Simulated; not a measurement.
Reactions of `CC[O][Zr]([OH])([F])[Cl]`.

Gas-phase electronic energies from the program, PBE0-D4/def2-TZVP geometries. CCSD(T)/CBS is the MP2 limit (def2-TZVPP, def2-QZVPP) plus CCSD(T) − MP2 in def2-TZVPP, frozen cores. This one scheme is used for every species. def2 core potentials past Kr. For Se, Zr outer-core shells are correlated without core-valence functions, which leaves a few kJ/mol of doubt a bond. Scalar relativity is left out up to krypton. Each species was taken in one conformer, which may not be the lowest.

Problem. Order these by ΔE at CCSD(T)/CBS, lowest first. (An estimate is asked.)
A. `CC[O][Zr]([OH])([F])[Cl]` + `C#CC(F)(F)F` → `C#[C][Zr]([OH])([F])[Cl]` + `CCOC(F)(F)F`
B. `CC[O][Zr]([OH])([F])[Cl]` + `C#COC` → `CC[O][Zr]([OH])([Cl])[O]C` + `C#CF`
C. `CC[O][Zr]([OH])([F])[Cl]` + `[F][Al]([F])[SeH]` → `[OH][Zr]([F])([Cl])[SeH]` + `CC[O][Al]([F])[F]`
D. `CC[O][Zr]([OH])([F])[Cl]` + `C#CNC` → `C[NH][Zr]([OH])([F])[Cl]` + `C#COCC`
E. `CC[O][Zr]([OH])([F])[Cl]` + `O=C=N[SiH3]` → `O=C=[N][Zr]([OH])([F])[Cl]` + `CCO[SiH3]`

Solution. E (+12.9 kJ/mol), C (+34.6 kJ/mol), A (+83.6 kJ/mol), B (+95.6 kJ/mol), D (+111.7 kJ/mol).

Largest T1 diagnostic: 0.017, for `O=C=[N][Zr]([OH])([F])[Cl]`.

Wall-clock times of runs on species here: PBE0-D4/def2-TZVP vibrational analysis (12 runs), 20 s to 2.4 min each. They ran on 2 to 4 threads of various AMD EPYC and Arm Neoverse processors (where recorded), plus one NVIDIA H100 GPU for 4 of the runs. Some shared hosts and GPUs; development build.
